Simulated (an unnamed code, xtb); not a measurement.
# Relative energy of two isomers of C5H9FSi2

Structure I: `C=C[SiH2]C#C[Si@H](C)F`, a singlet. Structure II: `CC#C[Si@H]1C[Si@@H](F)C1`, a singlet. Both are isolated molecules in the gas phase, relaxed with B3LYP-D3(BJ)/def2-SVP; the shapes shown needn't be the lowest conformers.

I (Å):

```json
{"atom": "C", "x (Å)": "2.0759", "y (Å)": "3.3793", "z (Å)": "0.2193"}
{"atom": "C", "x (Å)": "2.4094", "y (Å)": "2.1954", "z (Å)": "-0.3120"}
{"atom": "C", "x (Å)": "0.9323", "y (Å)": "-0.4377", "z (Å)": "-0.7115"}
{"atom": "C", "x (Å)": "0.7225", "y (Å)": "-1.5380", "z (Å)": "-0.2150"}
{"atom": "C", "x (Å)": "-0.3542", "y (Å)": "-2.9460", "z (Å)": "2.2507"}
{"atom": "F", "x (Å)": "1.7879", "y (Å)": "-3.9720", "z (Å)": "0.6833"}
{"atom": "Si", "x (Å)": "1.2774", "y (Å)": "1.2219", "z (Å)": "-1.4371"}
{"atom": "Si", "x (Å)": "0.3745", "y (Å)": "-3.1666", "z (Å)": "0.5510"}
{"atom": "H", "x (Å)": "1.1032", "y (Å)": "3.8468", "z (Å)": "0.0275"}
{"atom": "H", "x (Å)": "2.7567", "y (Å)": "3.9371", "z (Å)": "0.8724"}
{"atom": "H", "x (Å)": "3.3965", "y (Å)": "1.7754", "z (Å)": "-0.0771"}
{"atom": "H", "x (Å)": "-0.0077", "y (Å)": "1.9584", "z (Å)": "-1.5975"}
{"atom": "H", "x (Å)": "1.9006", "y (Å)": "1.0064", "z (Å)": "-2.7742"}
{"atom": "H", "x (Å)": "-0.4974", "y (Å)": "-3.9602", "z (Å)": "-0.3509"}
{"atom": "H", "x (Å)": "0.3275", "y (Å)": "-2.3616", "z (Å)": "2.8884"}
{"atom": "H", "x (Å)": "-1.3134", "y (Å)": "-2.4068", "z (Å)": "2.1892"}
{"atom": "H", "x (Å)": "-0.5342", "y (Å)": "-3.9207", "z (Å)": "2.7315"}
```

II (Å):

| atom | x (Å) | y (Å) | z (Å) |
| --- | --- | --- | --- |
| C | -1.2023 | -0.5449 | -2.3387 |
| C | -0.6203 | 0.0314 | -1.1352 |
| C | -0.1347 | 0.5162 | -0.1264 |
| C | 0.8080 | -0.0256 | 2.8360 |
| C | 2.5296 | 1.4085 | 1.3091 |
| F | 3.6727 | -0.7407 | 2.9869 |
| Si | 0.6279 | 1.2043 | 1.3806 |
| Si | 2.6160 | 0.5065 | 2.9668 |
| H | -2.2001 | -0.9663 | -2.1336 |
| H | -1.3133 | 0.2160 | -3.1286 |
| H | -0.5692 | -1.3549 | -2.7367 |
| H | -0.0669 | 2.4604 | 1.7775 |
| H | 0.7272 | -1.0637 | 2.4702 |
| H | 0.1521 | 0.0861 | 3.7110 |
| H | 2.9386 | 1.3660 | 4.1379 |
| H | 2.9533 | 2.4194 | 1.2264 |
| H | 2.9494 | 0.7873 | 0.4992 |

Task: Estimate E(II) − E(I) at the level CCSD(T)/def2-SVP + ΔMP2/def2-TZVPP.

Result: Calculated at CCSD(T)/def2-SVP + ΔMP2/def2-TZVPP: E(II) − E(I) = −0.522 eV, so structure II lies lower.

How the difference moves with the method:

| level | geometry | E(II) − E(I) (eV) | departure from the last row (eV) | job, with rough time for the two |
| --- | --- | --- | --- | --- |
| B3LYP-D3(BJ)/def2-SVP | B3LYP-D3(BJ)/def2-SVP | −0.573 | −0.051 | optimisation, 1.8 min |
| HF/def2-SVP | B3LYP-D3(BJ)/def2-SVP | −0.285 | +0.238 | part of the CCSD(T) run |
| MP2/def2-SVP | B3LYP-D3(BJ)/def2-SVP | −0.601 | −0.078 | part of the CCSD(T) run |
| CCSD(T)/def2-SVP | B3LYP-D3(BJ)/def2-SVP | −0.447 | +0.075 | single point |
| CCSD(T)/def2-SVP + ΔMP2/def2-TZVPP | B3LYP-D3(BJ)/def2-SVP | −0.522 |  | single point, 2.3 min |

As drawn, II has 1 C–C, 1 C–Si, 1 C–H in place of 1 C=C, 1 Si–H. Structure I has no ring, II a 4-membered ring.

The levels shown agree on the order. The largest departure from CCSD(T)/def2-SVP + ΔMP2/def2-TZVPP is that of HF/def2-SVP, 0.238 eV. A small imaginary or near-zero mode remains, so no thermal terms are given. Levels run at GFN2-xTB geometries aren't shown. The last row adds to CCSD(T) the change of the MP2 difference between the two basis sets, here −0.075 eV.

The correlated steps freeze 16 core orbitals. Codes used: unnamed code, xtb 6.7.1; the last row on 4 threads of Arm Neoverse V1 on a shared host.
